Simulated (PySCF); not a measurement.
The vertical singlet excitations below were computed for one of the candidates. Method: TDDFT wB97X-D/def2-SVPD, vertical, gas phase, core orbitals frozen in the response in PySCF 2.14.0, density-fitted response routines. Geometries: PBE0-D3(BJ)/def2-SVP, one conformer each.

```csv
state,λ (nm),f
S1,200.9,0.0027
S2,174.8,0.011
S3,171.6,0.038
S4,166.4,0.015
S5,153.1,0.0054
S6,152.1,0.0004
```

Question: Which structure fits? All have the formula C6H13N.
A. `CC[C@H](C)N1CC1`
B. `N1CCCC1(C)C`
C. `NC1CCCCC1`

Answer: B. Its S1, at 6.17 eV, is the lowest among the candidates; the nearest of the others has S1 at 6.67 eV. S1 is HOMO→LUMO (75%), HOMO→LUMO+2 (9%). Löwdin shares by element: HOMO nitrogen 57%, carbon 17% or more, hydrogen 5% or more (atoms not listed hold the other 20%); LUMO carbon 39% or more (atoms not listed hold the other 61%). At the same level the other candidates give, for their lowest levels:
- `CC[C@H](C)N1CC1`: 174 nm (f 0.045); 166 nm (f 0.002); 162 nm (f 0.074); 158 nm (f 0.031); 148 nm (f 0.013); T1 7.02 eV; HOMO -8.64, LUMO 2.46 eV
- `NC1CCCCC1`: 186 nm (f 0.032); 167 nm (f 0.008); 157 nm (f 0.002); 153 nm (f 0.015); 142 nm (f 0.003); T1 6.49 eV; HOMO -8.72, LUMO 2.44 eV
Triplets come from the Tamm–Dancoff approximation.

Timing: 3 timed runs behind this (TDDFT wB97X-D/def2-SVPD; inputs of 20 atoms) needed 44 s to 1.9 min of wall time each, on one thread (processor not recorded).
